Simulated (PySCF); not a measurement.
These 2 structures share the formula C8H8F2. Method: PySCF 2.14.0, PBE0-D3(BJ)/def2-SVP geometry optimisation, gas phase. Energies are electronic, without zero-point or thermal terms, for one conformer each. No frequencies were run at this level. Point groups hold within 0.08 Å.

Question: Rank from lowest to highest electronic energy at this level (kcal/mol).
A. `[CH3:1][C:2]([F:3])([F:4])[c:5]1[cH:6][cH:7][cH:8][cH:9][cH:10]1` with C1–C2–C5–C6 96°
B. `[F:1][CH:2]([F:3])[C@H:4]1[C@H:5]2[CH:6]=[CH:7][C@@H:8]1[CH:9]=[CH:10]2` with F1–C2–C4–C5 -175°

Answer: A (0.0), B (51.0).

As drawn, the lower has an aromatic ring, which the higher lacks; the higher has a C=C bond outside aromatic rings, which the lower lacks.

| SMILES | E (Eh) | E rel (kcal/mol) | dipole (D) | point group | A, B, C (MHz) |
| --- | --- | --- | --- | --- | --- |
| CC(F)(F)c1ccccc1 | -508.45088 | 0.0 | 2.23 | near Cs | 2734, 948.1, 816.2 |
| FC(F)[C@H]1[C@H]2C=C[C@@H]1C=C2 | -508.36965 | 51.0 | 2.29 | Cs | 2501, 1083, 1028 |

Cost: of two timed runs behind this (PBE0-D3(BJ)/def2-SVP geometry optimisation; inputs of 18 atoms), the shorter took 2 min of wall time and the longer 2.8 min, on one thread of Arm Neoverse V1 (where recorded). Some hosts were shared, so the times are rough.
